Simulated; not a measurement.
Values are calculated unless marked as measured or tabulated.
Orbital eigenvalues (eV) of the einsteinium ion Es+, [Rn] 5f11 7s1, at several levels of relativity; Dirac values are averaged over j with weights 2j + 1. Spin-unpolarised spherical Kohn-Sham, PBE, point nucleus unless stated (finite: rms radius 5.8505 fm), a radial shooting solver on a logarithmic mesh with Libxc functionals. A level marked "c x" has the speed of light scaled by that factor and shares open shells by 2j + 1; other Dirac levels either fill j = l - 1/2 first or share by 2j + 1.

| shell | non-rel. | scalar-rel. | scalar-rel., finite nucleus | Dirac, c x 1.5 | change of magnitude, last against first (%) |
|---|---|---|---|---|---|
| 4p | -1245.7 | -1381.1 | -1381.4 | -1308.1 | +5.00 |
| 4d | -972.78 | -967.87 | -968.04 | -970.28 | -0.26 |
| 4f | -591.50 | -547.25 | -547.38 | -571.63 | -3.36 |
| 5s | -305.66 | -426.35 | -425.05 | -347.40 | +13.66 |
| 5p | -246.52 | -278.81 | -278.88 | -261.40 | +6.04 |
| 5d | -141.67 | -138.18 | -138.23 | -140.01 | -1.17 |
| 6s | -44.429 | -64.938 | -64.689 | -50.916 | +14.60 |
| 6p | -28.558 | -31.285 | -31.302 | -29.802 | +4.36 |
| 5f | -18.970 | -11.256 | -11.279 | -15.370 | -18.97 |
| 7s | -7.8200 | -9.4599 | -9.4388 | -8.3298 | +6.52 |
| 6d (empty) | -7.6630 | -6.3326 | -6.3401 | -7.0355 | -8.19 |
| 7p (empty) | -5.2572 | -5.1300 | -5.1350 | -5.2296 | -0.53 |

Timing: 4 timed runs behind this took 0.18 to 0.27 s of wall time each, on one thread (processor not recorded).
